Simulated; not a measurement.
The numbers below are computed, except where a source is named.
Task: Code: a radial shooting solver on a logarithmic mesh with Libxc functionals. Model: scalar-relativistic Kohn-Sham, LB94 model potential, spin-polarised, spherical densities, finite nucleus; open shells are filled with parallel spins first (spin-orbit coupling, left out, can overturn this in heavy ions); Fermi nuclear charge, rms radius of each element as measured or else 0.836 A^(1/3) + 0.57 fm. Response by self-consistent Sternheimer equations with the Hartree and adiabatic LDA kernel, the relativistic mass of each level held fixed and spin-orbit coupling left out. For heavy and open-shell atoms this level of theory can miss by tens of per cent. Estimate the static dipole polarisabilities of Bk ([Rn] 5f9 7s2) and Zr3+ ([Kr] 4d1) and the C6 coefficients of the three pairs.

Result: alpha = 91.98 and 5.391 bohr^3; C6 = 1217 (Bk-Bk), 132.3 (Bk-Zr3+), 22.63 (Zr3+-Zr3+) hartree bohr^6.

Timing: of two timed runs behind this, the shorter needed 0.73 s of wall time and the longer 2.2 s, on one thread (processor not recorded).
